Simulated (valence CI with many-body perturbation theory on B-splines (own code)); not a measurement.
Values are calculated unless marked as measured or tabulated.
Rn73+: what each term of the Hamiltonian does

Level of theory: configuration interaction combined with many-body perturbation theory (CI+MBPT): three valence electrons over a frozen Dirac-Fock core [Ne], a basis of 11 s, 11 p, 9 d, 7 f, 5 g, 2 h, 1 i functions for each j, with the one-electron correlation potential Σ1, the two-electron term Σ2, the three-electron term Σ3, Breit, model QED; selected CI, second order for the rest (own B-spline code, finite nucleus).

The last digits are not significant, and no measured levels were compared; by estimate large intervals hold to a few tenths of a per cent, small ones and those within an open d or f shell to about a per cent.

Each rung adds one term. CI alone is the Dirac-Coulomb CI over the frozen core; QED comes last and gives the full result, which names the levels. Energies are above (3s^2 3p1/2) J=1/2 on the same rung, in Ry.

Levels are named by their leading jj configuration (3d3/2^4 stands for four electrons in 3d with j = 3/2), which in mixed levels can hold well under half, so a name can repeat and another be missing. Letters in brackets count levels of one name in rising energy.

```
                     Level  CI alone      Σ1      Σ2      Σ3   Breit     QED    Full
        (3s 3p1/2^2) J=1/2     15.91  -0.024  -0.008  +0.001  +0.551  -0.584   15.85
        (3s^2 3p3/2) J=3/2     55.92  +0.022  +0.010   0.000  -0.631  +0.034   55.36
(3s 3p1/2 3p3/2) J=3/2 [a]     69.01  -0.002  +0.026  +0.003  -0.104  -0.538   68.39
    (3s 3p1/2 3p3/2) J=5/2     70.78  -0.002  +0.013  +0.002  -0.199  -0.538   70.06
(3s 3p1/2 3p3/2) J=3/2 [b]     72.44  -0.002   0.000  +0.001  -0.280  -0.431   71.72
    (3s 3p1/2 3p3/2) J=1/2     73.44  -0.002  -0.028   0.000  -0.093  -0.545   72.78
        (3s^2 3d3/2) J=3/2     77.24  -0.001  -0.047  -0.004  -0.573  -0.219   76.40
(3s 3p1/2 3d3/2) J=3/2 [a]     87.63  -0.025  +0.008  +0.002  -0.039  -0.768   86.81
        (3s^2 3d5/2) J=5/2     88.56  +0.017  -0.024  -0.003  -1.000  -0.074   87.48
     (3p1/2^2 3p3/2) J=3/2     88.91  -0.025  -0.016  +0.001  +0.149  -0.938   88.08
    (3s 3p1/2 3d3/2) J=5/2     89.75  -0.024  -0.005  -0.001  -0.267  -0.677   88.77
    (3s 3p1/2 3d3/2) J=1/2     92.11  -0.024  -0.038  -0.003  -0.153  -0.676   91.22
(3s 3p1/2 3d3/2) J=3/2 [b]     93.00  -0.024  -0.048  -0.004  -0.088  -0.756   92.08
(3s 3p1/2 3d5/2) J=5/2 [a]    101.97  -0.007  -0.010  -0.003  -0.463  -0.646  100.84
    (3s 3p1/2 3d5/2) J=7/2    103.47  -0.007  -0.021  -0.002  -0.581  -0.646  102.21
(3s 3p1/2 3d5/2) J=5/2 [b]    104.30  -0.007  -0.022  -0.006  -0.515  -0.648  103.10
    (3s 3p1/2 3d5/2) J=3/2    104.56  -0.007  -0.036  -0.004  -0.422  -0.662  103.43
     (3p1/2^2 3d3/2) J=3/2    107.25  -0.048  -0.035  -0.001  +0.370  -1.253  106.28
     (3p1/2^2 3d5/2) J=5/2    121.06  -0.031  -0.052  -0.003  +0.053  -1.224  119.80
```

The middle columns are the shifts that each term adds.

Problem. How does the ionisation energy move along the ladder, and which term matters most?

Solution. CI alone 9798.6, + Σ1 9799.9, + Σ2 9799.9, + Σ3 9799.8, + Breit 9782.3, + QED 9781.3 eV. The largest step is Breit, -17.5 eV. NIST lists 9780 ± 90 eV (theoretical).

Cost: the run behind this took 94 s on one thread of Arm Neoverse V1. The host was shared, so the time is rough.
